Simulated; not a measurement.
Consider the redistribution: `[AlH2][B]1CC1` + `Cl[SiH2][GeH3]` → `ClB1CC1` + `[AlH2][SiH2][GeH3]`.

Calculated with an electronic-structure code (gas phase, PBE0-D4/def2-TZVP geometries, no zero-point term in ΔE). CCSD(T)/CBS is the MP2 limit (def2-TZVPP, def2-QZVPP) plus CCSD(T) − MP2 in def2-TZVPP, frozen cores. DFT in def2-TZVPP. For Ge outer-core shells are correlated without core-valence functions, which leaves a few kJ/mol of doubt a bond. Scalar relativity is left out up to krypton.

```csv
level,ΔE (kcal/mol)
PBE-D4,-4.3
revPBE-D4,-3.8
BHLYP-D4,-0.9
CCSD(T)/def2-SVP,-6.5
```

**Question.** What does CCSD(T)/CBS give? (An estimate is asked.)

**Answer.** The calculation gave: -1.2 kcal/mol. The listed levels differ from it by -3.1, -2.6, 0.3, -5.3 kcal/mol.

**Question.** What do rigid-rotor, harmonic-oscillator terms from PBE0-D4/def2-TZVP frequencies (298.15 K, 1 bar) make of the CCSD(T)/CBS value? (Best estimate.)

**Answer.** The program gave: ΔZPE = -0.3 kcal/mol, ΔH = -1.3 kcal/mol, ΔS = 10 J/(mol·K), ΔG = -2.0 kcal/mol.

Largest T1 diagnostic among the species: 0.012.

Leaving LDA and LC-ωPBE aside and taking each functional with its dispersion term where it has one, the values spread over 3.3 kcal/mol, from PBE-D4 to BHLYP-D4. LDA lies −1.0 kcal/mol from PBE without D4. From PBE to PBE0 (25 % exact exchange), in def2-TZVPP and without D4, ΔE moves by +0.8 kcal/mol. At CCSD(T), def2-SVP lies −5.3 kcal/mol from the extrapolated value and def2-TZVPP −1.4 kcal/mol.

CCSD(T)/CBS has its own doubt, a few kJ/mol and more with outer-core shells, so smaller differences from it don't rank the levels.

Wall-clock times of runs on species here (8 to 10 atoms): revPBE-D4/def2-TZVPP single point (4 runs), 2.1 to 2.7 s each; CCSD(T)/def2-SVP single point (4 runs), 2.4 to 4.5 s each; PBE0-D4/def2-TZVP relaxation (4 runs), 22 to 42 s each; PBE0-D4/def2-TZVP vibrational analysis (4 runs), 1.8 to 2.7 min each. They ran on 2 threads of Arm Neoverse V1 or Arm Neoverse V2 (where recorded). Some hosts were shared, and the program was a development build.
